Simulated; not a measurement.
H2N, charge -1, singlet, geometry from GFN2-xTB (a state made from the parent by changing its charge) (a gas-phase anion, which may not be bound at this level); BLYP/aug-cc-pVDZ.

The program was given this input:
Input:
```yaml
crystal:
  periodic: [false, false, false]
  atoms:
    - {symbol: N, position_ang: [0.00830871, 0.14420838, 0.03600876]}
    - {symbol: H, position_ang: [-0.83900747, -0.45692595, -0.13059056]}
    - {symbol: H, position_ang: [0.78084648, -0.55253269, -0.12147079]}
basis:
  gaussian:
    orbitals: aug-cc-pVDZ
hamiltonian:
  xc: blyp
total_charge: -1
```

Output, abridged:

```
Functional definition: BLYP
366 factors; their error is unknown
mean field evaluation 1: about -1521.0411 eV, gradient 3.0e0 eV
mean field evaluation 2: about -1521.0523 eV, gradient 2.6e0 eV
mean field evaluation 4: about -1521.0657 eV, gradient 1.2e-1 eV
mean field evaluation 8: about -1521.0550 eV, gradient 1.2e-1 eV
mean field evaluation 16: about -1506.0442 eV, gradient 4.5e1 eV
mean field evaluation 32: about -1512.1300 eV, gradient 1.2e1 eV
mean field -1521.05502743 eV, -55.8977412499 hartree, gradient 2.2e-5 eV, S^2 0.000000; 3 other end points of the search recorded, 0 dependent functions left out
reference -1521.05527499 eV, -55.8977503477 hartree; 5, 5 occupied and 36, 36 virtual orbitals, 366 factors
Total energy: -1521.05527499 eV, -55.8977503477 hartree
```
